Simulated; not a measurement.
Reactions of C₂H₅NSi, SMILES `[SiH3]C1=CN1`.

Program: an electronic-structure code. Geometries: PBE0-D4/def2-TZVP. ΔE: electronic, gas phase. CCSD(T)/CBS is the MP2 limit (def2-TZVPP, def2-QZVPP) plus CCSD(T) − MP2 in def2-TZVPP, frozen cores. For Br, Ga, Ge outer-core shells are correlated without core-valence functions, which leaves a few kJ/mol of doubt a bond. Scalar relativity is left out up to krypton. Each species was taken in one conformer, which may not be the lowest.

| reaction | CCSD(T)/CBS(def2) (kcal/mol) |
| --- | --- |
| `[SiH3]C1=CN1` + `C[SiH2][AlH][OH]` → `C[SiH2][AlH][O][SiH3]` + `C1=CN1` | -18.3 |
| `[SiH3]C1=CN1` + `CO[SiH](C)S` → `C[SiH](S)O[SiH3]` + `CC1=CN1` | ? |
| `[SiH3]C1=CN1` + `O[SiH2][GeH2][F]` → `[F][GeH2][SiH2][SiH3]` + `OC1=CN1` | 38.9 |
| `[SiH3]C1=CN1` → `C[SiH2]C#N` | -85.7 |
| `[SiH3]C1=CN1` + `CC#CS` → `CC#CS[SiH3]` + `C1=CN1` | -6.9 |
| `[SiH3]C1=CN1` + `FC(F)CBr` → `FC([SiH3])CBr` + `FC1=CN1` | 25.0 |
| `[SiH3]C1=CN1` + `[GeH3][SiH2][GeH2][GeH3]` → `[SiH3][GeH2][SiH2][GeH2][GeH3]` + `C1=CN1` | 1.0 |
| `[SiH3]C1=CN1` + `C[O][Ga]([OH])[Br]` → `C[O][Ga]([Br])[O][SiH3]` + `C1=CN1` | ? |
| `[SiH3]C1=CN1` + `OB(S)Cl` → `[SiH3]OB(S)Cl` + `C1=CN1` | -12.7 |
| `[SiH3]C1=CN1` → `C[SiH]1C=N1` | ? |

Fill in the missing values. (An estimate is asked.)

The program gave: `[SiH3]C1=CN1` + `CO[SiH](C)S` → `C[SiH](S)O[SiH3]` + `CC1=CN1`: -38.0 kcal/mol; `[SiH3]C1=CN1` + `C[O][Ga]([OH])[Br]` → `C[O][Ga]([Br])[O][SiH3]` + `C1=CN1`: -16.0 kcal/mol; `[SiH3]C1=CN1` → `C[SiH]1C=N1`: -53.4 kcal/mol.

Largest T1 diagnostic: 0.014, for `C[SiH]1C=N1`.

Wall times of runs on species here (6 to 17 atoms): PBE0-D4/def2-TZVPP single point (23 runs), 0.85 to 11 s each on 2 to 4 threads, plus one NVIDIA H100 GPU for 4 of the runs; PBE0-D4/def2-TZVP vibrational analysis (14 runs), 23 s to 9.2 min each on 2 to 4 threads, plus one NVIDIA H100 GPU for 2 of the runs. They ran on various AMD EPYC, Arm Neoverse and Intel Xeon processors (where recorded). Some hosts and some GPUs were shared, so the times are rough. The program was a development build.
